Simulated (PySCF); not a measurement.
[Ti(N(CH3)2)2(SH)2], neutral singlet in the gas phase. 

Cartesian coordinates (Å):
```xyz
23

Ti    -0.0335    -0.0688    -0.2912
N     -1.7499    -0.7748    -0.5033
C     -2.6551    -1.3919     0.4458
C     -2.2117    -0.7458    -1.8830
H     -3.6358    -0.8583     0.4760
H     -2.8649    -2.4547     0.1757
H     -2.2097    -1.3687     1.4592
H     -2.4116    -1.7730    -2.2705
H     -3.1486    -0.1482    -1.9942
H     -1.4367    -0.2955    -2.5424
N     -0.0209     1.7527    -0.7601
C     -1.0416     2.6329    -1.2840
C      1.3014     2.3450    -0.6433
H     -1.1687     3.5372    -0.6403
H     -0.7928     2.9955    -2.3113
H     -2.0177     2.1109    -1.3283
H      1.7253     2.6332    -1.6358
H      1.2873     3.2567     0.0024
H      2.0065     1.6282    -0.1648
S      1.3552    -1.3393    -1.6626
H      2.3890    -0.4483    -1.6162
S      0.6488    -0.2480     1.9341
H      0.2170     1.0229     2.1880
```
Charge 0, spin multiplicity 1.

All levels are single points at this geometry (BP86-D3(BJ)/def2-SVP); Pople sets use spherical d functions. Orbital energies aren't observables, and empty levels follow the basis.

```json
[
 {"level": "B3LYP-D3(BJ)/def2-TZVP in PySCF", "HOMO (eV)": "-6.53", "LUMO (eV)": "-1.95", "gap (eV)": "4.58", "dipole (D)": "4.04", "vertical IE, Delta-SCF (eV)": "–"},
 {"level": "PBE-D3(BJ)/def2-TZVP in PySCF", "HOMO (eV)": "-5.55", "LUMO (eV)": "-2.65", "gap (eV)": "2.90", "dipole (D)": "4.05", "vertical IE, Delta-SCF (eV)": "–"},
 {"level": "TPSSh-D3(BJ)/def2-TZVP in PySCF", "HOMO (eV)": "-6.10", "LUMO (eV)": "-2.22", "gap (eV)": "3.88", "dipole (D)": "4.14", "vertical IE, Delta-SCF (eV)": "–"},
 {"level": "B3LYP/6-31G* (LANL2DZ on Ti) in PySCF", "HOMO (eV)": "-6.46", "LUMO (eV)": "-2.01", "gap (eV)": "4.45", "dipole (D)": "4.82", "vertical IE, Delta-SCF (eV)": "8.11"},
 {"level": "B3LYP/LANL2DZ in PySCF", "HOMO (eV)": "-6.49", "LUMO (eV)": "-2.04", "gap (eV)": "4.45", "dipole (D)": "5.48", "vertical IE, Delta-SCF (eV)": "–"},
 {"level": "M06-2X/6-31G* (LANL2DZ on Ti) in PySCF", "HOMO (eV)": "-7.89", "LUMO (eV)": "-1.02", "gap (eV)": "6.87", "dipole (D)": "4.95", "vertical IE, Delta-SCF (eV)": "–"},
 {"level": "PBE/6-31G* (LANL2DZ on Ti) in PySCF", "HOMO (eV)": "-5.48", "LUMO (eV)": "-2.64", "gap (eV)": "2.83", "dipole (D)": "4.84", "vertical IE, Delta-SCF (eV)": "–"},
 {"level": "HF/6-31G* (LANL2DZ on Ti) in PySCF", "HOMO (eV)": "-9.60", "LUMO (eV)": "1.34", "gap (eV)": "10.95", "dipole (D)": "4.99", "vertical IE, Delta-SCF (eV)": "7.49"},
 {"level": "HF/STO-3G in PySCF", "HOMO (eV)": "-6.65", "LUMO (eV)": "7.59", "gap (eV)": "14.24", "dipole (D)": "2.66", "vertical IE, Delta-SCF (eV)": "–"}
]
```
